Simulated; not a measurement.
WCp(NO)2(OMe) (C₆H₈N₂O₃W), 20 atoms. Hardware: 2 threads of AMD EPYC 7R13 on a shared host and a share (18 GiB) of an NVIDIA H100 80GB HBM3.

In the def2 sets W takes a core potential; there is no spin–orbit coupling. Correlated methods freeze 11 core orbitals; core or outer-core shells of W are correlated, in sets that lack core-valence functions. Single mean-field runs in def2-TZVP are fitted with def2-universal-jkfit.

Question: How many basis functions does each of these runs have, and roughly what does it cost? r2SCAN-D4/def2-TZVP, charge 1 doublet at the geometry of the charge 0 singlet, energy, from earlier orbitals; PBE0-D4/def2-SVP, charge 0 triplet, energy with a search over starts; PBE with 10 % exact exchange/def2-SVP, charge 0 singlet, energy, from earlier orbitals; ωB97M-V/def2-TZVP, charge 1 doublet at the geometry of the charge 0 singlet, energy, from earlier orbitals; PBE-D4/def2-SVP, charge 0 singlet, energy, from earlier orbitals; B2PLYP/def2-TZVP, charge 0 triplet, energy, from earlier orbitals; r2SCAN-D4/def2-TZVP, charge 0 triplet, energy, from earlier orbitals; RPA@PBE/def2-TZVP, charge 0 triplet, energy, from earlier orbitals; PBE with 35 % exact exchange/def2-SVP, charge 0 singlet, energy, from earlier orbitals; MP2/def2-TZVP, charge 0 singlet, energy, from earlier orbitals; revPBE-D4/def2-TZVP, charge 0 singlet, energy and forces, from earlier orbitals; revPBE-D4/def2-TZVP, charge 1 doublet at the geometry of the charge 0 singlet, energy, from earlier orbitals.

Answer: Other jobs shared the machine, so times can vary by a factor of up to 3.

| run | functions | fitting or Cholesky vectors | wall time | peak host memory (GiB) |
| --- | --- | --- | --- | --- |
| PBE-D4/def2-SVP, charge 0 singlet, energy, from earlier orbitals | 226 | 2492 | 1.7 s | 0.88 |
| PBE with 35 % exact exchange/def2-SVP, charge 0 singlet, energy, from earlier orbitals | 226 | 2624 | 1.8 s | 0.88 |
| PBE with 10 % exact exchange/def2-SVP, charge 0 singlet, energy, from earlier orbitals | 226 | 2492 | 1.9 s | 0.87 |
| revPBE-D4/def2-TZVP, charge 0 singlet, energy and forces, from earlier orbitals | 429 | 1206 | 3.5 s | 0.88 |
| MP2/def2-TZVP, charge 0 singlet, energy, from earlier orbitals | 429 | 2986 | 3.6 s | 0.93 |
| PBE0-D4/def2-SVP, charge 0 triplet, energy with a search over starts | 226 | 2274 | 4.2 s | 0.95 |
| revPBE-D4/def2-TZVP, charge 1 doublet at the geometry of the charge 0 singlet, energy, from earlier orbitals | 429 | 1206 | 4.5 s | 0.97 |
| r2SCAN-D4/def2-TZVP, charge 1 doublet at the geometry of the charge 0 singlet, energy, from earlier orbitals | 429 | 1206 | 5.5 s | 1.1 |
| ωB97M-V/def2-TZVP, charge 1 doublet at the geometry of the charge 0 singlet, energy, from earlier orbitals | 429 | 1206 | 6.5 s | 1.3 |
| r2SCAN-D4/def2-TZVP, charge 0 triplet, energy, from earlier orbitals | 429 | 1206 | 6.5 s | 1.1 |
| B2PLYP/def2-TZVP, charge 0 triplet, energy, from earlier orbitals | 429 | 1206 | 8 s | 1.7 |
| RPA@PBE/def2-TZVP, charge 0 triplet, energy, from earlier orbitals | 429 | 2984 | 9 s | 2.3 |
